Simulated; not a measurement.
Values are calculated unless marked as measured or tabulated.
Ra70+, configuration [Ar] (the NIST ground configuration). Level of theory: Dirac Kohn-Sham, exchange-only PBE, spin-unpolarised, spherical densities, finite nucleus; Fermi nuclear charge, rms radius 5.7211 fm (a radial shooting solver on a logarithmic mesh with Libxc functionals).

Unscreened Slater integrals over Kohn-Sham orbitals (cm^-1). Large and small components are both included.

integral,value
"F0(3p3/2,3p3/2)",1292200
"F2(3p3/2,3p3/2)",638550
"F0(3p3/2,3p1/2)",1354300
"G2(3p3/2,3p1/2)",632500
"F0(3p3/2,3s1/2)",1309900
"G1(3p3/2,3s1/2)",841490
"F0(3p3/2,2p3/2)",1711300
"F2(3p3/2,2p3/2)",455020
"G0(3p3/2,2p3/2)",184460
"G2(3p3/2,2p3/2)",202070
"F0(3p1/2,3p1/2)",1431400
"F0(3p1/2,3s1/2)",1375600
"G1(3p1/2,3s1/2)",839070
"F0(3p1/2,2p3/2)",1860300
"G2(3p1/2,2p3/2)",205590
"F0(3s1/2,3s1/2)",1331900
"F0(3s1/2,2p3/2)",1733600
"G1(3s1/2,2p3/2)",179660
"F0(2p3/2,2p3/2)",3431500
"F2(2p3/2,2p3/2)",1630800

The run behind this took 0.04 s on one thread (processor not recorded).
